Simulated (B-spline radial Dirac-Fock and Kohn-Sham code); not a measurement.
M3 emission of Bk²⁺

System: berkelium as Bk²⁺, [Rn] 5f9.

Input of the calculation (task.json; shells as n, l, electrons):

```json
{"items": [{
  "Z": 97,
  "q": 2,
  "cfg": [[1, 0, 2], [2, 0, 2], [2, 1, 6], [3, 0, 2], [3, 1, 6], [3, 2, 10], [4, 0, 2], [4, 1, 6], [4, 2, 10], [4, 3, 14], [5, 0, 2], [5, 1, 6], [5, 2, 10], [5, 3, 9], [6, 0, 2], [6, 1, 6]],
  "A": 247,
  "rrms": 5.8153,
  "do": ["binding", "quiet", "decay"],
  "holes": ["K", "L1", "L2", "L3", "M1", "M2", "M3", "M4", "M5", "N1", "N2", "N3", "N4", "N5", "N6", "N7"]
}]}
```

Command: `python xray_run.py task.json out`

Calculated with a radial B-spline solver, using independent-particle radiative and Coulomb Auger rates from relativistic LDA hole-state orbitals, with Dirac-Fock energies.

| line | multipole | energy (eV) | width (meV) | share (%) |
| --- | --- | --- | --- | --- |
| M3-M4 | E1 | 629.8 | 0.180 | 0.0933 |
| M3-M5 | E1 | 855.5 | 4.36 | 2.26 |
| M3-N1 | E1 | 3230.0 | 30.2 | 15.7 |
| M3-N2 | E2 | 3416.8 | 0.110 | 0.0570 |
| M3-N3 | E2 | 3730.5 | 0.0933 | 0.0484 |
| M3-N4 | E1 | 4025.5 | 14.1 | 7.30 |
| Mγ | E1 | 4082.1 | 104 | 54.0 |
| M3-N6 | E2 | 4472.3 | 0.286 | 0.149 |
| M3-N7 | E2 | 4487.2 | 1.70 | 0.884 |
| M3-O1 | E1 | 4580.0 | 7.97 | 4.14 |
| M3-O4 | E1 | 4849.7 | 3.25 | 1.69 |
| M3-O5 | E1 | 4861.4 | 24.6 | 12.8 |
| M3-P1 | E1 | 4927.1 | 1.60 | 0.831 |
| M3-O7 | E2 | 4983.6 | 0.0914 | 0.0474 |

The listed lines hold 100.0 % of the radiative rate. The radiative width is 0.193 eV in the length form and 0.192 eV in the velocity form; the two differ because the transition energies are not eigenvalue differences of the potential that gave the orbitals.
